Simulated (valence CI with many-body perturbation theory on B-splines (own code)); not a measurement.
Forbidden lines of Rf81+

Level of theory: relativistic CI+MBPT: five valence electrons over a frozen Dirac-Fock core [Ar], radial functions for each j: 7 s, 7 p, 8 d, 6 f, 4 g, 1 h, with the one-electron correlation potential Σ1 (screened to all orders), the two-electron term Σ2, the three-electron term Σ3, Breit, model QED; selected single and double excitations, second order for the rest (own B-spline code, finite nucleus).

The last digits are not significant, and no measured levels were compared; by estimate large intervals hold to a few tenths of a per cent, small ones and those within an open d or f shell to about a per cent. The list stops below the first excitations out of the core. Only levels of the ground parity were solved; by the run's estimate the other parity begins above the list, which can be wrong where configurations are misplaced.

Lines 1 to 12 of 12 in falling wavelength, among levels below 3219.4 × 10³ cm⁻¹, chosen from the decays that carry over 1 % of a level's rate. Wavelengths and rates use the calculated energies. Electric multipoles are in the length gauge, E1 and E2 with the static RPA response of the core. Weak lines are less certain than strong ones. Lines between different terms over intervals too small for the method are left out, as are lines whose strength nearly cancels. The highest levels of a list are the least certain.

Levels are named by their leading jj configuration (3d3/2^4 stands for four electrons in 3d with j = 3/2), which in mixed levels can hold well under half, so a name can repeat and another be missing. Letters in brackets count levels of one name in rising energy.

```
λ vac (Å)                        Upper                        Lower  Type   A (s⁻¹)  Branch %
     1190      (3d3/2^3 3d5/2^2) J=9/2  (3d3/2^3 3d5/2^2) J=7/2 [a]    M1  4.13e+03       2.9
     1087      (3d3/2^3 3d5/2^2) J=9/2     (3d3/2^3 3d5/2^2) J=11/2    M1  4.96e+03       3.4
    523.0      (3d3/2^3 3d5/2^2) J=1/2      (3d3/2^3 3d5/2^2) J=3/2    M1  1.00e+05      19.2
    370.6  (3d3/2^3 3d5/2^2) J=5/2 [b]  (3d3/2^3 3d5/2^2) J=5/2 [a]    M1  9.70e+04       3.0
    37.14  (3d3/2^3 3d5/2^2) J=5/2 [a]        (3d3/2^4 3d5/2) J=5/2    M1  5.33e+08     100.0
    35.53  (3d3/2^3 3d5/2^2) J=7/2 [a]        (3d3/2^4 3d5/2) J=5/2    M1  2.17e+08      99.9
    35.01      (3d3/2^3 3d5/2^2) J=3/2        (3d3/2^4 3d5/2) J=5/2    M1  4.53e+08     100.0
    34.50      (3d3/2^3 3d5/2^2) J=9/2        (3d3/2^4 3d5/2) J=5/2    E2  1.35e+05      93.7
    33.76  (3d3/2^3 3d5/2^2) J=5/2 [b]        (3d3/2^4 3d5/2) J=5/2    M1  2.69e+06      82.2
    33.76  (3d3/2^3 3d5/2^2) J=5/2 [b]        (3d3/2^4 3d5/2) J=5/2    E2  4.78e+05      14.6
    33.23  (3d3/2^3 3d5/2^2) J=7/2 [b]        (3d3/2^4 3d5/2) J=5/2    M1  1.44e+07      99.9
    32.82      (3d3/2^3 3d5/2^2) J=1/2        (3d3/2^4 3d5/2) J=5/2    E2  4.23e+05      80.8
```

Run time: the run behind this needed 76 s of wall time on one thread of Arm Neoverse V1. The host was shared with other jobs, which can slow a run.
